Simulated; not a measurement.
Ar V, 14 electrons, occupied as [Ne] 3s2 3p1 4f1 (not the ground configuration).

Calculated with a radial shooting solver on a logarithmic mesh with Libxc functionals: scalar-relativistic Kohn-Sham, r2SCAN, spin-polarised, spherical densities, finite nucleus; open shells are filled with parallel spins first; meta-GGA in the generalised Kohn-Sham scheme; Fermi nuclear charge, rms radius 3.4274 fm.

Energy parts (eV):
part                      energy
total                 -14208.575
kinetic                14287.726
electron-nucleus      -32843.944
Hartree                 5125.201
exchange-correlation    -777.558

Orbitals (lengths in bohr, moments of r in powers of bohr):
| orbital | occ. | eigenvalue (eV) | <r> | <r^4> |
|---|---|---|---|---|
| 1s up | 1 | -3221.358 | 0.08572 | 0.0002529 |
| 1s down | 1 | -3220.928 | 0.08571 | 0.0002528 |
| 2s up | 1 | -383.5875 | 0.4107 | 0.07134 |
| 2s down | 1 | -383.3210 | 0.4105 | 0.07093 |
| 2p up | 3 | -314.7808 | 0.3734 | 0.06277 |
| 2p down | 3 | -314.2701 | 0.3733 | 0.06234 |
| 3s up | 1 | -91.5980 | 1.226 | 4.442 |
| 3s down | 1 | -88.6603 | 1.230 | 4.515 |
| 3p up | 1 | -74.3159 | 1.294 | 5.886 |
| 3p down | 0 | -71.4317 | 1.293 | 5.816 |
| 4f up | 1 | -19.0021 | 3.401 | 253.9 |

The highest occupied level is 4f up at -19.002 eV. The configuration is held as typed, so some empty levels lie below it. The electron density at the nucleus is 4364 e/bohr^3 (large components only).

Cost: the calculation behind this needed 0.15 s of wall time on one thread (processor not recorded).
